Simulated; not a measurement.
Cn I, configuration [Rn] 5f14 6d10 7s2 (a chosen configuration; the ground configuration is not known). Calculated with a radial shooting solver on a logarithmic mesh with Libxc functionals: scalar-relativistic Kohn-Sham, LDA (Slater exchange, VWN5 correlation), spin-polarised, spherical densities, finite nucleus; Fermi nuclear charge, rms radius 6.07 fm (estimated from 0.836 A^(1/3) + 0.57 fm); hard spherical wall at 3 bohr.

Unscreened Slater integrals over Kohn-Sham orbitals (cm^-1). They are taken over the spin-up orbitals. Empty in this configuration: 7p.

F0(7s,7s): 108210
F0(7s,6d): 115450
G2(7s,6d): 44669
F0(7s,6p): 123420
G1(7s,6p): 19833
F0(7s,5f): 132940
G3(7s,5f): 8075.2
F0(7s,7p): 105240
G1(7s,7p): 61670
F0(6d,6d): 128140
F2(6d,6d): 71532
F4(6d,6d): 49032
F0(6d,6p): 142270
F2(6d,6p): 72402
G1(6d,6p): 82383
G3(6d,6p): 52219
F0(6d,5f): 156110
F2(6d,5f): 47778
F4(6d,5f): 23849
G1(6d,5f): 16029
G3(6d,5f): 14536
G5(6d,5f): 11767
F0(6d,7p): 111760
F2(6d,7p): 54688
G1(6d,7p): 25412
G3(6d,7p): 24070
F0(6p,6p): 167210
F2(6p,6p): 91478
F0(6p,5f): 196620
F2(6p,5f): 78840
G2(6p,5f): 37451
G4(6p,5f): 29921
F0(6p,7p): 120170
F2(6p,7p): 47732
G0(6p,7p): 10250
G2(6p,7p): 15405
F0(5f,5f): 277480
F2(5f,5f): 141410
F4(5f,5f): 94374
F6(5f,5f): 70188
F0(5f,7p): 131430
F2(5f,7p): 34213
G2(5f,7p): 9913.7
G4(5f,7p): 9222.8
F0(7p,7p): 103260
F2(7p,7p): 57976

Cost: the run behind this took 0.36 s of wall time on one thread (processor not recorded).
